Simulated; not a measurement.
Geometry (Å), basis def2-TZVPD:
```xyz
2

Li     0.00000     0.00000    -2.02545
Cl     0.00000     0.00000     0.35743
```

Output of a run of the program:

```
Functional definition: BLYP
integrals: 0.01 GiB planned
445 factors; their error is unknown
mean field: 0.13 GiB planned
mean field evaluation 1: about -12716.8130 eV, gradient 2.7e1 eV
mean field evaluation 2: about -12715.8619 eV, gradient 3.2e1 eV
mean field evaluation 4: about -12719.9758 eV, gradient 1.1e0 eV
mean field evaluation 8: about -12719.9778 eV, gradient 6.2e-3 eV
mean field evaluation 16: about -12719.7280 eV, gradient 6.9e0 eV
mean field evaluation 32: about -12719.3840 eV, gradient 8.6e-1 eV
mean field -12719.97776278 eV, -467.4505608717 hartree, gradient 1.9e-5 eV, S^2 0.752617; 7 other end points of the search recorded, 0 dependent functions left out
the calculation of the forces begins
reference -12719.97801456 eV, -467.4505701243 hartree; 10, 9 occupied and 53, 54 virtual orbitals, 445 factors
Total energy: -12719.97801456 eV, -467.4505701243 hartree
Atom 0 at    -0.000000    -0.000000    -2.025452 Å, force     0.000000    -0.000000    -0.049193 eV/Å
Atom 1 at     0.000000     0.000000     0.357433 Å, force    -0.000000    -0.000000     0.049193 eV/Å
Dipole moment:    -0.000000    -0.000000    -1.651922 e Å
```

### Question
Write an input that produces this run.

### Answer
One answer among several that fit: 
Input:
```yaml
crystal:
  periodic: [false, false, false]
  atoms:
    - {symbol: Li, position_ang: [-0.00000000, -0.00000000, -2.02545249]}
    - {symbol: Cl, position_ang: [0.00000000, 0.00000000, 0.35743279]}
basis:
  gaussian:
    orbitals: def2-TZVPD
hamiltonian:
  xc: {name: BLYP}
total_charge: 1
magnetization: {spin_polarized: true, initial_magnetization: 1}
output: {forces: true}
```
